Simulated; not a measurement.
Reactions of `[F][Sn]([F])([F])[I]`.

Program: an electronic-structure code. Geometries: PBE0-D4/def2-TZVP. ΔE: electronic, gas phase. CCSD(T)/CBS adds triple-zeta CCSD(T) − MP2 to the extrapolated MP2 energy (def2 sets, frozen cores). This one scheme is used for every species. Functionals use def2-TZVPP. Elements past krypton have def2 core potentials. For I, Sn outer-core shells are correlated without core-valence functions, which leaves a few kJ/mol of doubt a bond. Each species was taken in one conformer, which may not be the lowest.

```csv
reaction,B2PLYP (eV),LDA (SPW92) (eV),CCSD/CBS(def2) (eV),revPBE-D4 (eV),CCSD(T)/CBS(def2) (eV)
`[F][Sn]([F])([F])[I]` + `C1=C[SiH2]O1` → `[F][SnH]([F])[I]` + `F[SiH]1C=CO1`,-1.17,-1.25,-1.18,-1.04,-1.15
`[F][Sn]([F])([F])[I]` + H–F → `[F][Sn]([F])([F])[F]` + HI,0.72,0.82,0.83,0.77,0.84
`[F][Sn]([F])([F])[I]` + H₂S → `[F][Sn]([F])([F])[SH]` + HI,0.42,0.37,0.47,0.39,0.46
`[F][Sn]([F])([F])[I]` + CH₃SH → `C[S][Sn]([F])([F])[F]` + HI,0.39,0.32,0.43,0.32,0.41
```

Largest T1 diagnostic: 0.015, for `[F][Sn]([F])([F])[F]`.

Wall times of runs on species here: PBE0-D4/def2-TZVP vibrational analysis (11 runs), 1.2 s to 3.5 min each. They ran on 2 to 4 threads of various AMD EPYC, Arm Neoverse and Intel Xeon processors (where recorded). Some shared hosts; development build.
